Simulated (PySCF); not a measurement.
From one molecule to another.

First species: C₄H₄N₄Si.
Atom-mapped SMILES: `[N:1]#[C:2][CH2:3][Si:4]([NH2:5])([C:6]#[N:7])[C:8]#[N:9]` (hydrogens: H10, H11 on C3; H12, H13 on N5)

Second species: C5H4F2.
SMILES with atom numbers: `[CH:1]#[C:2]/[C:3](=[CH:4]/[F:5])[CH2:6][F:7]` (hydrogens: H8 on C1; H9 on C4; H10, H11 on C6)

Cartesian coordinates in Å at the GFN2-xTB level; atoms count from 1:
```xyz
11
C5H4F2 angstrom
C      2.3413   -0.7742   -0.0184
C      1.2556   -0.2653   -0.0718
C     -0.0605    0.2495   -0.1264
C     -0.2680    1.5631   -0.1942
F     -1.4987    2.0890   -0.2531
C     -1.1850   -0.7541   -0.1032
F     -1.1196   -1.5322    1.0268
H      3.3013   -1.1943    0.0292
H      0.5083    2.3131   -0.2228
H     -1.1113   -1.4382   -0.9576
H     -2.1580   -0.2536   -0.0946
```

Levels: PBE0/pcSseg-1 for dipole moment, HOMO energy, LUMO energy and HOMO–LUMO gap; GFN2-xTB for rotational constant A and rotational constant C. Geometries: GFN2-xTB. All species are isolated and taken at one optimised geometry, non-relativistic unless stated. Electronic properties by PySCF.

Dipoles, sizes and rotational constants follow the conformer. The torsions of the flexible species, by atom-mapped SMILES:
- `[N:1]#[C:2][CH2:3][Si:4]([NH2:5])([C:6]#[N:7])[C:8]#[N:9]`: C2–C3–Si4–N5 -44°, H–N5–Si4–C3 -171°, H–N5–Si4–C3 39°
- `[CH:1]#[C:2]/[C:3](=[CH:4]/[F:5])[CH2:6][F:7]`: C2–C3–C6–F7 58°

Values for the first species:

```
Dipole moment         : 2.55 D
HOMO energy           : -9.16 eV
LUMO energy           : -1.83 eV
HOMO–LUMO gap         : 7.33 eV
Rotational constant A : 1.771 GHz
Rotational constant C : 0.811 GHz
```

Question: Estimate the same properties for the second species, and the change in each.

Answer: 
```tsv
property	first	second	second less first
dipole moment	2.55 D	1.85 D	-0.70 D
HOMO energy	-9.16 eV	-7.32 eV	+1.84 eV
LUMO energy	-1.83 eV	-1.06 eV	+0.77 eV
HOMO–LUMO gap	7.33 eV	6.26 eV	-1.07 eV
rotational constant A	1.771 GHz	3.260 GHz	+1.489 GHz
rotational constant C	0.811 GHz	1.350 GHz	+0.539 GHz
```

On the first: A dipole of 2.55 D is allowed in C1, and pure rotational transitions are dipole-allowed. The dipole equals about 8.5 × 10⁻³⁰ C·m (1 D = 3.33564 × 10⁻³⁰ C·m).

On the second: The dipole matches unit charges of opposite sign 0.39 Å apart (1 e·Å = 4.8032 D).

Run times: of two timed runs behind this (PBE0/pcSseg-1 NMR shielding; inputs of 11 to 13 atoms), the shorter needed 30 s of wall time and the longer 50 s, on one thread of Arm Neoverse N1. The hosts were shared with other jobs.
